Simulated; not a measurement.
Species: (ClGeO1.5)8 cube, charge 0, multiplicity 1, gas phase. Level: PBE-D3(BJ)/def2-SVP. The multiplicity was assumed; other spin states weren't computed. The geometry has Oh symmetry (within 0.05 Å) and had no frequency check at the DFT level, so a distortion to lower symmetry isn't ruled out. 1 Ha = 27.2114 eV.

```
state (all at the geometry of the parent)  total energy (Ha)
-----------------------------------------  -----------------
parent, N electrons                             -21192.53904
N − 1 electrons                                 -21192.18541
N + 1 electrons                                 -21192.62477
```

The Kohn–Sham HOMO–LUMO gap of the parent is 4.13 eV, and the atom farthest from the centroid lies 5.0 Å from it.

Work out the vertical ionisation energy, the vertical electron affinity and the fundamental gap. Read what the fundamental gap exceeds the Kohn–Sham gap by as a charging energy e²/C, and give C and the radius of a conducting sphere of that capacitance.

IE = E(N − 1) − E(N) = 0.35363 Ha = 9.62 eV. EA = E(N) − E(N + 1) = 0.08573 Ha = 2.33 eV. Both are measured against an electron at rest far away. Fundamental gap IE − EA = 7.29 eV. The basis has no diffuse functions, which puts the anion too high, so the affinity is too small and the gap too large. Charging energy U = 7.29 − 4.13 = 3.16 eV. C = e²/U = 0.1602 aF·eV / 3.16 eV = 0.051 aF. A sphere has C = 4πε₀R, so R = 14.40 eV·Å / U = 4.6 Å, against 5.0 Å to the farthest nucleus. The reading is a model: it holds as far as a semilocal functional adds the electron as a classical charge, and a dielectric around the species lowers U.
